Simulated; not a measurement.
Reactions of C2H9AlOSi, SMILES `CO[CH2][AlH][SiH3]`.

Program: an electronic-structure code. Geometries: PBE0-D4/def2-TZVP. ΔE: electronic, gas phase. CCSD(T)/CBS is the MP2 limit (def2-TZVPP, def2-QZVPP) plus CCSD(T) − MP2 in def2-TZVPP, frozen cores. This one scheme is used for every species, atoms too. DFT in def2-TZVPP. Open shells (•) are unrestricted, without spin–orbit coupling. Spin–orbit coupling would lower the free atoms: a little for Al, C, O, Si. Each species was taken in one conformer, which may not be the lowest.

| reaction | PBE-D4 (kJ/mol) |
| --- | --- |
| `CO[CH2][AlH][SiH3]` + `C=C(O)Cl` → `C=C(Cl)O[SiH3]` + `CO[CH2][AlH2]` | -57 |
| `CO[CH2][AlH][SiH3]` + H₂ → `CO[CH2][AlH2]` + SiH₄ | 2 |
| `CO[CH2][AlH][SiH3]` + H–F → `COCF` + `[AlH2][SiH3]` | 26 |
| `CO[CH2][AlH][SiH3]` → Al• + 2 C• + 9 H• + O• + Si• | 4666 |
| `CO[CH2][AlH][SiH3]` + BH₃ → `[BH2][AlH][CH2]OC` + SiH₄ | 14 |
| `CO[CH2][AlH][SiH3]` + `C=N` → `C=[N][AlH][SiH3]` + `COC` | -104 |
| `CO[CH2][AlH][SiH3]` → `CO[CH2][AlH2]` + `[SiH2]` | 259 |
| `CO[CH2][AlH][SiH3]` + CH₄ → `CO[CH2][AlH][CH3]` + SiH₄ | 24 |
| `CO[CH2][AlH][SiH3]` + `C=CNC` → `C=CN(C)[SiH3]` + `CO[CH2][AlH2]` | -26 |
| `CO[CH2][AlH][SiH3]` + `CC(=O)O` → `COCOC(C)=O` + `[AlH2][SiH3]` | 37 |

Task: Give the CCSD(T)/CBS values in the same order. (Estimate.)

Result: The calculation gave: -84, -17, 29, 4629, 33, -106, 239, 11, -53, 30 kJ/mol.

Largest T1 diagnostic: 0.018, for Al•.

Wall-clock times of runs on species here (2 to 15 atoms): PBE-D4/def2-TZVPP single point (21 runs), 0.1 to 7 s each on 2 to 4 threads, plus one NVIDIA H100 GPU for one of the runs; PBE0-D4/def2-TZVP vibrational analysis (18 runs), 0.15 s to 3.9 min each on 2 to 4 threads. They ran on various AMD EPYC, Arm Neoverse and Intel Xeon processors (where recorded). Some hosts and some GPUs were shared with other jobs. The program was a development build.
